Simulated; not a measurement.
Charge is removed step by step from the 2p (averaged over the sub-levels emptied) level of neutral astatine, starting from [Hg] 6p5. Calculated with a radial shooting solver on a logarithmic mesh with Libxc functionals: Dirac Kohn-Sham, LDA (Slater exchange, Perdew-Wang correlation), spin-unpolarised, spherical densities, finite nucleus; open shells are shared between the two j in proportion to 2j + 1; Fermi nuclear charge, rms radius 5.5391 fm.

removed (e),E - E(0) (eV),eigenvalue (eV),E minus straight line (eV)
0,0.000,-14936.8,0.000
0.125,1869.3,-14972.6,-15.744
0.25,3743.2,-15008.5,-27.007
0.375,5621.5,-15044.5,-33.780
0.5,7504.3,-15080.5,-36.054
0.625,9391.6,-15116.6,-33.821
0.75,11283.4,-15152.8,-27.073
0.875,13179.8,-15189.0,-15.802
1,15080.7,-15225.2,0.000

Removing the whole electron costs 15080.7 eV by Delta-SCF, against 14936.8 eV from minus the eigenvalue at the starting occupation. Slater's transition state (half an electron removed) gives 15080.5 eV. Integrating minus the eigenvalue over the occupation (Janak's theorem) gives 15080.7 eV. The mean slope of the eigenvalue, de/dn, is 288 eV per electron.

Time and hardware: 9 timed runs behind this needed 0.17 to 0.18 s of wall time each (median 0.18 s), on one thread (processor not recorded).
